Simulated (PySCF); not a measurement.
Isomers of C7H4N2, one GFN2-xTB conformer each. Single-point energies are computed at PBE0/pcSseg-1 (PySCF, gas phase, no added dispersion term), electronic only.

```
           SMILES  GFN2-xTB relative energy (kcal/mol)
CC#C/C(C#N)=C/C#N                                 37.9
 N#CC#Cc1cc[nH]c1                                  0.0
CC#C/C(C#N)=C\C#N                                 37.2
```

Problem. What does PBE0/pcSseg-1 give for the same structures?

Solution. 
```
           SMILES  PBE0/pcSseg-1 E (Eh)  PBE0/pcSseg-1 (kcal/mol)  GFN2-xTB (kcal/mol)  point group
 N#CC#Cc1cc[nH]c1            -378.08088                       0.0                  0.0           Cs
CC#C/C(C#N)=C\C#N            -378.03858                      26.5                 37.2           Cs
CC#C/C(C#N)=C/C#N            -378.03659                      27.8                 37.9            –
```

Both levels put the same isomer lowest; measured from each level's own lowest isomer, the values differ by up to 10.7 kcal/mol (CC#C/C(C#N)=C\C#N: 37.2 against 26.5). As drawn, the lowest has an aromatic ring and an N–H bond, which the highest lacks; the highest has a C=C bond outside aromatic rings, which the lowest lacks. Neighbours under 2.5 kcal/mol apart (CC#C/C(C#N)=C\C#N and CC#C/C(C#N)=C/C#N) can change places with a better method, another conformer or zero-point energy. CC#C/C(C#N)=C\C#N and CC#C/C(C#N)=C/C#N are stereoisomers, 1.3 kcal/mol apart in the conformers taken.

Problem. Which frontier levels, dipoles and rotational constants go with these structures?

Solution. 
```tsv
SMILES	HOMO (eV, PBE0/pcSseg-1)	LUMO (eV)	dipole (D)	A, B, C (MHz)
N#CC#Cc1cc[nH]c1	-6.87	-1.34	8.23	9189, 674.2, 628.1
CC#C/C(C#N)=C\C#N	-7.92	-3.19	2.46	1546, 1440, 749.0
CC#C/C(C#N)=C/C#N	-7.92	-3.18	7.32	3458, 838.1, 677.5
```

Timing: 3 timed runs behind this (PBE0/pcSseg-1 NMR shielding; inputs of 13 atoms) needed 18 to 38 s of wall time each, on one thread of Arm Neoverse N1 or Arm Neoverse V2 (where recorded). Some hosts were shared, so the times are rough.
